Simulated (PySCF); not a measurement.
**Two-component Hartree-Fock for At³⁺ (astatine, charge +3)**

Start: [Xe] 4f14 5d10 6s1 6p3; 6s1/2 filled at m_j = +1/2; 6p3/2 filled at m_j = -1/2, +1/2, +3/2. Calculated with PySCF 2.14 in x2c-TZVPall-2c (11s11p9d3f, 110 functions): generalised Hartree-Fock with the X2C-1e Hamiltonian and a Gaussian nucleus; spin-orbit coupling (SO) screened by Boettger's factors. This is a chosen level, not necessarily the ground level.

| spinor shell | electrons | ε, screened SO (eV) | weight of nominal j (screened SO) | rms radius, screened SO (bohr) |
| --- | --- | --- | --- | --- |
| 1s1/2 | 2 | -96272.4 | 1.000 | 0.0172 |
| 2s1/2 | 2 | -17638.1 | 1.000 | 0.0694 |
| 2p1/2 | 2 | -16937.8 | 1.000 | 0.0585 |
| 2p3/2 | 4 | -14333.6 | 1.000 | 0.0672 |
| 3s1/2 | 2 | -4402.6 | 1.000 | 0.177 |
| 3p1/2 | 2 | -4086.7 | 1.000 | 0.169 |
| 3p3/2 | 4 | -3491.9 | 1.000 | 0.186 |
| 3d3/2 | 4 | -2983.3 | 1.000 | 0.163 |
| 3d5/2 | 6 | -2858.5 | 1.000 | 0.167 |
| 4s1/2 | 2 | -1102.0 | 1.000 | 0.386 |
| 4p1/2 | 2 | -962.38 | 1.000 | 0.388 |
| 4p3/2 | 4 | -811.72 | 1.000 | 0.423 |
| 4d3/2 | 4 | -585.10 | 1.000 | 0.429 |
| 4d5/2 | 6 | -556.23 | 1.000 | 0.440 |
| 4f5/2 | 6 | -258.13 | 1.000 | 0.452 |
| 4f7/2 | 8 | -251.61 | 1.000 | 0.455 |
| 5s1/2 | 2 | -243.56 | 1.000 | 0.843 |
| 5p1/2 | 2 | -191.48 | 1.000 | 0.896 |
| 5p3/2 | 4 | -160.73 | 1.000 | 0.977 |
| 5d3/2 | 4 | -83.284 | 0.987 | 1.17 |
| 5d5/2 | 6 | -78.729 | 0.991 | 1.20 |
| 6s1/2 | 1 | -57.260 | 1.000 | 1.99 |
| 6p3/2 | 3 | -39.668 | 0.481 | 2.32 |

| quantity | screened SO |
| --- | --- |
| E (hartree) | -22895.54671 |
| M_J | 2 |
| ⟨J²⟩ | 6.015 |
| ⟨L²⟩ | 0.655 |
| ⟨S²⟩ | 5.461 |

Each row is a mean over spinors that exchange with the open shell spreads, by up to 3.726 eV (6p3/2).

Rows whose weight is well below 1 are mixtures of j = l ± 1/2: exchange outweighs spin-orbit coupling there, and the label is only the starting occupation.

Breit and QED terms are absent; they matter most for the inner s and p1/2 levels.

Densities and radii are taken from the X2C orbitals without a picture-change correction, which distorts them close to the nucleus.

Cost: the PySCF run behind this took 14 s of wall time on one thread of Arm Neoverse V2. The host was shared with other jobs. Work shared with other runs, such as the integrals, isn't counted.
